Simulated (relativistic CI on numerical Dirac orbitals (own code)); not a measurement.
Fl18+: q coefficients and field-shift factors

Calculated at this level of theory: Dirac-Coulomb-Breit CI, orbitals from a KLI potential per configuration, derivatives by finite differences, unscaled Slater integrals, QED left out (own radial code, finite nucleus).

Configurations in the expansion (outside the closed core [Xe] 4f14 5d10): 5f¹⁰6s²6p⁶, 5f¹²6p⁶, 5f¹²6s²6p⁴, 5f¹¹6s6p⁶, 5f¹²6s6p⁵, 5f¹¹6p⁶7s, 5f¹⁰6p⁶7s². Levels of other configurations are missing.

With x = (α/α₀)² − 1 an excitation energy changes as ω = ω₀ + qx; K = 2q/ω₀ is the relative enhancement. Terms are leading LS components, so labels can repeat. The field-shift factor is F = δν/δ⟨r²⟩ for the transition from the lowest level.

Lowest level 5f¹²6s²6p⁴ ⁵I8.

```
         Level  ω₀ (cm⁻¹)  q (cm⁻¹)       K  F (GHz/fm²)
5f¹²6s²6p⁴ ³I7     4496.0     152.7  0.0679         4.81
5f¹²6s²6p⁴ ³H6     5306.6     -2347  -0.884          4.4
5f¹²6s²6p⁴ ³F4     9560.1      1726   0.361        -0.73
5f¹²6s²6p⁴ ³H6     9581.9      3162    0.66        -3.44
5f¹²6s²6p⁴ ³G5    14981.5      2962   0.395       -0.955
5f¹²6s²6p⁴ ³D3    16721.7      1587    0.19        0.841
5f¹²6s²6p⁴ ³F4    18167.4      3624   0.399         -1.2
5f¹²6s²6p⁴ ³G5    20615.9      3051   0.296         4.26
5f¹²6s²6p⁴ ³F2    22007.9      4092   0.372         -0.5
5f¹²6s²6p⁴ ³F4    32117.6      3318   0.207       -0.654
5f¹²6s²6p⁴ ³D2    33204.1      2262   0.136         1.35
5f¹²6s²6p⁴ ³P0    37073.8      6078   0.328         6.51
5f¹²6s²6p⁴ ³D3    40603.0      3962   0.195         5.38
```

At this charge energies of transitions that change n are usually good to better than 1 %, and those within a shell (Δn = 0) to a few per cent. Terms inside the open d or f shell come out 10 to 20 % too wide with unscaled integrals.
